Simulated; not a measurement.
Input (RI-MP2/def2-TZVPP):
A basis named .json is the Basis Set Exchange file of that set.

Input:
```yaml
crystal:
  periodic: [false, false, false]
  atoms:
    - {symbol: La, position_ang: [0.33194215, -0.00544497, 0.39475573]}
    - {symbol: Cl, position_ang: [1.10912084, 0.37139276, -2.05737927]}
    - {symbol: Cl, position_ang: [-2.22210335, -0.35313609, 0.73378653]}
basis:
  gaussian:
    orbitals: def2-TZVPP
    fitting: {mean_field: def2-universal-jkfit, correlation: def2-TZVPP-RIFIT.json}
magnetization: {spin_polarized: true, initial_magnetization: 1}
correlation: {method: mp2, electrons: outside_noble_gas}
```

Output:

```
Functional definition: HF
integrals: 0.08 GiB planned
483 factors; integrals over basis functions are off by at most 1.4e0 eV
430 factors; integrals over basis functions are off by at most 7.9e-1 eV
mean field: 0.38 GiB planned
mean field evaluation 1: about -25857.9167 eV, gradient 1.6e1 eV
mean field evaluation 2: about -25859.7138 eV, gradient 9.4e0 eV
mean field evaluation 4: about -25860.2032 eV, gradient 7.2e-1 eV
mean field evaluation 8: about -25860.2359 eV, gradient 1.8e-3 eV
mean field evaluation 16: about -25860.2359 eV, gradient 1.5e-4 eV
mean field evaluation 32: about -25860.2346 eV, gradient 7.8e-2 eV
mean field evaluation 64: about -25860.0135 eV, gradient 5.4e0 eV
mean field -25860.23589936 eV, -950.3461406039 hartree, gradient 3.3e-6 eV, S^2 0.752467; 13 other end points of the search recorded, 0 dependent functions left out
14 core orbitals not correlated
reference -25860.23589936 eV, -950.3461406039 hartree; 9, 8 occupied and 117, 118 virtual orbitals, 430 factors
second order -11.40139513 eV of doubles, -0.00000000 eV of singles
Total energy: -25871.63729448 eV, -950.7651341467 hartree
```

The spin state was set by rule; other spins were not relaxed.
